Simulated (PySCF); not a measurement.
## Ionisation energy of At⁷⁶⁺ by level of theory

At⁷⁶⁺ [He] 2s2 2p5 (2P) → At⁷⁷⁺ [He] 2s2 2p4 (3P), as a difference of total energies. All numbers are calculated (PySCF 2.14, scalar relativity by spin-free X2C-1e, in an uncontracted even-tempered set (18 s from 59 bohr⁻², ratio 2.2; 13 p from 76 bohr⁻², ratio 2.2; 5 d from 290 bohr⁻², ratio 2.4; 5 f from 440 bohr⁻², ratio 2.4; 4 g from 660 bohr⁻², ratio 2.4)). Correlated levels: nothing frozen; virtual orbitals above 40 to 60 times the deepest correlated orbital energy dropped. The calculations carry no spin-orbit coupling.

| method | ionisation energy (eV) |
| --- | --- |
| UHF | 22418.2 |
| PBE | 22416.6 |
| PBE0 | 22417.5 |
| r2SCAN | 22423.9 |
| BLYP | 22418.4 |
| TPSS | 22417.2 |
| SCS-MP2 (all electrons) | 22420.2 |

Question: Estimate what MP2 (all electrons) gives.

Answer: 22420.2 eV, closest to SCS-MP2 (all electrons) among the rows shown.

Question: Estimate what LDA gives.

Answer: 22409.9 eV, closest to PBE among the rows shown.

Spin-orbit coupling is strong in these open shells (close to jj coupling). The scalar numbers leave it out and a first-order estimate fails, so it can dominate the gap to the real levels.

For this ion Breit and QED terms and the two-electron picture change, all absent here, outweigh the differences among the correlated methods.

For comparison: 21600 ± 110 eV (theoretical estimate listed by NIST; NIST Atomic Spectra Database, ionization energies).
